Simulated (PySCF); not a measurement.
Gas-phase equilibrium of 1 mol NF₃, 4.4 mol H₂O at 2500 K and 0.100 bar, among 26 species (NH, O₂, F₂, N₂, O, NO, F, HO₂, HOF, H₂O, H, FO, H₂O₂, O₃, HF, H₂, N₂H₂, NH₂OH, N, N₂O, NH₃, F₂O, NO₂, NF₃, NH₂, OH). Only gases are allowed; each row takes one source of thermochemistry for all species, and Cantera finds the minimum.

Computed with PySCF and rigid-rotor harmonic-oscillator thermochemistry at 1 bar. The comparison is the NASA 1993 polynomial table, which mixes measured and estimated data. † marks an energy on the PBE0/def2-TZVP geometry and frequencies; other levels use their own. CCSD(T) freezes the core. 6-31G* has spherical d functions here. Open shells (unrestricted) among the columns below: O₂ (multiplicity 3), O (multiplicity 3, electronic degeneracy 9), NO (multiplicity 2, electronic degeneracy 4), H (multiplicity 2), OH (multiplicity 2, electronic degeneracy 4); the rest are closed-shell singlets. Spin-orbit splitting is ignored; it lowers the true energy and changes the entropy of O, NO, OH. B3LYP is the form with VWN-RPA correlation. CCSD(T) isn't extrapolated to the basis-set limit. The harmonic model lacks anharmonicity and excited electronic states, which grow with temperature; levels with a mode under 35 cm⁻¹ are left out. The table's entry may be an old estimate for OH (not checked at source).

Molecules larger than those listed are left out. Also missing: (HF)n, which can matter at low temperature or high pressure. Table species left out: FO2, HNO, HNO2, HNO3, H2F2, H3F3, H4F4, NF, NF2, NO3, N2H4.

Mole fractions:

| thermochemistry | x HF | x H₂O | x H₂ | x O₂ | x N₂ | x OH | x O | x H | x NO |
|---|---|---|---|---|---|---|---|---|---|
| table | 0.40 | 0.34 | 0.021 | 0.095 | 0.065 | 0.039 | 0.014 | 0.012 | 0.0045 |
| B3LYP/6-31G* | 0.36 | 0.14 | 0.18 | 0.17 | 0.057 | 0.041 | 0.014 | 0.035 | 0.0067 |
| B3LYP/def2-TZVP† | 0.39 | 0.27 | 0.066 | 0.11 | 0.063 | 0.054 | 0.012 | 0.020 | 0.0053 |
| BLYP/def2-TZVP† | 0.38 | 0.24 | 0.10 | 0.14 | 0.061 | 0.034 | 0.0044 | 0.027 | 0.0060 |
| CCSD(T)/def2-SVP† | 0.37 | 0.24 | 0.072 | 0.095 | 0.060 | 0.060 | 0.053 | 0.041 | 0.0052 |
| PBE/def2-TZVP† | 0.39 | 0.27 | 0.076 | 0.14 | 0.062 | 0.021 | 0.0018 | 0.038 | 0.0058 |
| PBE0/def2-QZVP† | 0.40 | 0.32 | 0.032 | 0.10 | 0.064 | 0.048 | 0.011 | 0.025 | 0.0051 |
The most sensitive of these is O: it spans a factor of 10^1.5 over these rows; at this temperature one factor of ten is RT ln 10 = 48 kJ/mol.
